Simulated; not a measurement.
Reaction (cleavage of the Si–Al bond): `[CH3][AlH][SiH2][SeH]` + `P[SeH]` → `P[Se][SiH2][SeH]` + `[CH3][AlH2]`

Program: an electronic-structure code. Geometries: PBE0-D4/def2-TZVP. ΔE: electronic, gas phase. CBS: MP2 limit from def2 TZ/QZ plus the TZ coupled-cluster correction, frozen cores. This one scheme is used for every species. Functionals use def2-TZVPP. B3LYP here is the variant with VWN-RPA as its local correlation; programs differ in this. For Se outer-core shells are correlated without core-valence functions, which leaves a few kJ/mol of doubt a bond. Scalar relativity is left out up to krypton. Each species was taken in one conformer, which may not be the lowest.

```json
{"level": "B3LYP-D4", "ΔE (eV)": "-0.60"}
{"level": "r2SCANh-D4", "ΔE (eV)": "-0.58"}
{"level": "CAM-B3LYP-D4", "ΔE (eV)": "-0.59"}
{"level": "BLYP", "ΔE (eV)": "-0.48"}
{"level": "r2SCAN", "ΔE (eV)": "-0.56"}
{"level": "PBE0", "ΔE (eV)": "-0.49"}
{"level": "HF/def2-QZVPP", "ΔE (eV)": "-0.59"}
{"level": "MP2/def2-QZVPP", "ΔE (eV)": "-0.74"}
```

(1) What does CCSD(T)/CBS give? (Best estimate.)

Largest T1 diagnostic among the species: 0.010.

## Answers

(1) The calculation gave: -0.62 eV. The listed levels differ from it by 0.02, 0.04, 0.03, 0.14, 0.06, 0.13, 0.03, -0.12 eV.

The D4 term adds −0.08 eV with B3LYP and −0.04 eV with PBE0; it sums over pairs of atoms, weighted by their polarisabilities, and B3LYP, whose exchange is more repulsive, gets the larger term. Leaving LDA and LC-ωPBE aside and taking each functional with its dispersion term where it has one, the values, not all of them listed here, spread over 0.14 eV, from B97M-V to PBE-D4. LDA lies −0.04 eV from PBE without D4.

CCSD(T)/CBS has its own doubt, a few kJ/mol and more with outer-core shells, so smaller differences from it don't rank the levels.

Wall times of runs on species here (5 to 11 atoms): PBE-D4/def2-TZVPP single point (4 runs), 1.3 to 16 s each on 2 to 4 threads; B3LYP-D4/def2-TZVPP single point (4 runs), 1.7 to 24 s each on 2 to 4 threads; MP2/def2-QZVPP single point (3 runs), 8.5 to 74 s each on 2 to 4 threads; CCSD(T)/def2-QZVPP single point, 6.2 min on 2 threads. They ran on Arm Neoverse V1 or Intel Xeon Platinum 8259CL (where recorded). Some hosts were shared, so the times are rough. The program was a development build.
